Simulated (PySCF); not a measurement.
## Gas-phase XPS of Cu(IH)Cl, computed

Compound: Cu(IH)Cl, C3H4ClCuN2 (singlet state).
Cartesian coordinates in Å at the PBE0-D3(BJ)/def2-SVP level; atoms count from 1:
```xyz
11
C3H4ClCuN2 angstrom
Cu    -0.004   -0.019   -2.534
C      0.014   -0.018   -0.649
N     -0.806    0.651    0.195
C     -0.509    0.424    1.521
C      0.547   -0.431    1.525
N      0.837   -0.676    0.200
H     -1.546    1.253   -0.140
H     -1.060    0.875    2.341
H      1.102   -0.872    2.347
H      1.579   -1.280   -0.130
Cl    -0.057    0.007   -4.643
```

Method used: PySCF 2.14.0, delta-SCF UKS SCAN, pcX-2 on the ionised atom (unc-x2c-TZVPall on a metal), pcseg-1 elsewhere, spin-free X2C. Binding energies are ΔSCF values: E(core-ionised, relaxed orbitals) − E(ground state) at a fixed geometry, referred to the vacuum level.

What binding energy does each computed site have?

```tsv
atom(s)	environment	level	binding energy (eV)	2p1/2 (eV)	above the level's lowest (eV)	count
Cl11	chlorine bonded to Cu	Cl 2p3/2	203.14	204.80	0.00	1
C4/C5	carbon bonded to C, N and H	C 1s	292.26	–	0.00	2
C2	carbon bonded to Cu and 2 N	C 1s	292.31	–	+0.05	1
N3/N6	nitrogen bonded to 2 C and H	N 1s	407.31	–	0.00	2
Cu1	copper bonded to C and Cl	Cu 2p3/2	937.52	958.19	0.00	1
Cl11	chlorine bonded to Cu	Cl 1s	2825.78	–	0.00	1
```

The 2 C 1s values lie within 0.05 eV of each other; Gaussian lines of 0.5 eV full width would blend them into one maximum.

Which photon wavelength matches the Cl 1s of Cl11 threshold?

λ = hc/E = 12398.42 eV Å / 2825.78 eV = 4.388 Å.

Which photon energy gives electrons from Cl 1s of Cl11 a kinetic energy of 50 eV, and what is their de Broglie wavelength?

hν = 2825.78 + 50 = 2875.78 eV, recoil neglected; λ = 12.264 Å/√(E/eV) = 1.73 Å.

Atoms equivalent by their bonding share one computed value, that of the first of them. Spin–orbit and ligand-field terms were added within each 2p shell after the spin-free SCF. 2p1/2 minus 2p3/2 (ligand field included): Cu 20.67 eV, Cl 1.65 eV. Satellites of the metal's 2p lines aren't described. Isolated species at its PBE0-D3(BJ)/def2-SVP geometry, gas phase. Metal 2p energies of this one-determinant scheme are less reliable than its 1s energies.

Cost: the PySCF run behind this (11 atoms in its input) needed 62 s of wall time on one thread of Arm Neoverse V1, with a peak memory of 0.68 GiB. The host was shared with other jobs, which can slow a run.
